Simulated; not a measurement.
Saddle point of CH6O2SSi, closed shell (CH₄OSSi ([O][C]([SiH3])[SH]) + H₂O → CH₄OSSi ([OH][C]([SiH3])[S]) + H₂O; bonds formed: H1–O7, O5–H6; bonds broken: H1–S2, H6–O7), PBE0-D4/def2-TZVP structure:

```
11
angstrom
H 0.0066 -2.1299 -0.0556
S -0.7744 -1.0511 -1.0584
C -0.0308 0.2060 -0.1679
Si -0.3994 2.0177 -0.6614
O 0.7440 0.0324 0.8015
H 0.8866 -1.3291 1.0145
O 0.7516 -2.3889 0.8406
H -1.2586 2.0614 -1.8670
H 0.8988 2.6917 -0.9120
H -1.0818 2.6598 0.4904
H 0.2574 -2.7702 1.5754
```

Energies are electronic, without zero-point energy. Barriers and step energies count from the start structure reached by relaxing down the imaginary mode; all methods use the PBE0-D4 structures, on which another method's saddle can fall below an end. Program: an electronic-structure code. Basis: def2-TZVPP, with def2-QZVPP for the basis limit. Cores are frozen in the correlated methods. B3LYP uses VWN-RPA correlation. Extrapolation: Hartree–Fock as exp(−7.88 √X), correlation as X^−2.97.

```
      method  barrier (kcal/mol)  step energy (kcal/mol)
       SPW92               -2.71                   -5.93
      PBE-D4                5.46                   -2.17
     BLYP-D4                9.19                   -0.80
   r2SCAN-D4                6.77                   -2.29
      B97M-V               12.20                   -1.38
     PBE0-D4                8.06                   -3.12
    B3LYP-D4               10.83                   -1.84
  r2SCAN0-D4                   ?                   -3.26
    BHLYP-D4                   ?                   -2.48
CAM-B3LYP-D4               10.97                   -2.40
     wB97X-V               11.92                   -1.86
     wB97M-V               11.67                   -3.01
      B2PLYP               11.29                   -2.27
    PBE-QIDH                   ?                   -3.69
  RPA on PBE               12.29                   -1.97
          HF               24.46                   -0.69
         MP2                9.89                   -3.51
        CCSD               14.89                   -2.23
     CCSD(T)               12.32                   -2.70
```

Fill in the withheld barriers. (To be estimated.)

By the calculation: BHLYP-D4 14.41; r2SCAN0-D4 8.77; PBE-QIDH 9.73 kcal/mol. Each is the energy of the saddle less that of the start structure, by the same method.

For comparison, the barrier by CCSD(T) at an estimated basis limit (MP2 extrapolated from triple and quadruple zeta, plus CCSD(T) − MP2 in triple zeta) is 12.26 kcal/mol.

The T1 diagnostic stays at or below 0.018.

Labels in which every atom is bracketed show which atoms are joined, not bond orders.

For scale, one of the runs: CCSD(T)/def2-TZVPP, 261 basis functions, launched by `dft run in.yaml --threads 8 --pin off --events-out ev --progress --plain --max-ram 19148MiB`. Time: 25 s of wall clock on 8 CPU threads of an Intel Xeon 6975P-C; the host was shared. Peak host memory: 6.6 GiB.
